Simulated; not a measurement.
Relaxation of CH$_{6}$BNO (10 atoms, charge 0, multiplicity 1), to a largest force component of 0.02 eV/Å in at most 50 steps.

Theory: RKS PBE0-D4/6-31G.

```xyz
10
Properties=species:S:1:pos:R:3:forces:R:3
B -1.179 0.806 -0.669 -2.19 4.90 -6.24
N 0.015 0.640 0.003 6.41 3.27 -1.51
C 0.459 -0.529 0.717 -1.84 -2.48 2.06
O 1.572 -1.130 0.110 1.04 0.62 -0.63
H -1.373 1.814 -1.231 -0.21 0.34 0.07
H -1.961 -0.066 -0.654 -0.25 -0.36 -0.02
H 0.722 1.361 -0.003 0.19 1.86 -0.74
H -0.883 0.135 0.147 -2.66 -7.67 7.52
H 0.795 -0.266 1.728 -0.47 0.06 -0.20
H 1.332 -1.399 -0.785 -0.01 -0.53 -0.30
```

Problem. Where does it end, and by what steps?

Solution. The run converged. Limits of this set-up: no polarisation functions. After 14 steps the energy has fallen by 8.441 eV; H8 moved furthest, 1.34 Å. Parted: B1–H8 (1.10 → 2.60 Å), N2–H8 (1.04 → 2.06 Å). Joined: C3–H8 (1.60 → 1.10 Å).

| step | energy less start (eV) | largest force component (eV/Å) | accepted |
| --- | --- | --- | --- |
| 0 | 0.0000 | 7.673 | yes |
| 1 | -1.7348 | 4.980 | yes |
| 2 | -3.3117 | 4.592 | yes |
| 3 | -4.8250 | 4.924 | yes |
| 4 | -6.1409 | 4.101 | yes |
| 5 | -7.2670 | 2.998 | yes |
| 6 | -8.0010 | 1.561 | yes |
| 7 | -8.3058 | 0.665 | yes |
| 8 | -8.2510 | 1.776 | no |
| 9 | -8.4071 | 0.358 | yes |
| 10 | -8.4329 | 0.208 | yes |
| 11 | -8.4386 | 0.146 | yes |
| 12 | -8.4413 | 0.066 | yes |
| 13 | -8.4415 | 0.027 | yes |
| 14 | -8.4415 | 0.011 | yes |

```xyz
10
Properties=species:S:1:pos:R:3
B -1.174 1.005 -0.780
N 0.023 0.784 -0.095
C 0.356 -0.394 0.680
O 1.480 -1.106 0.140
H -1.320 2.021 -1.393
H -2.026 0.163 -0.735
H 0.767 1.471 -0.125
H -0.542 -1.018 0.732
H 0.669 -0.127 1.691
H 1.266 -1.432 -0.754
```

Whether the end is a true minimum wasn't checked by a vibrational analysis.

Run time: 83 s on 1 thread of Intel(R) Xeon(R) Processor @ 2.50GHz (Skylake/Cascade Lake) (shared host), peak memory 0.16 GiB.
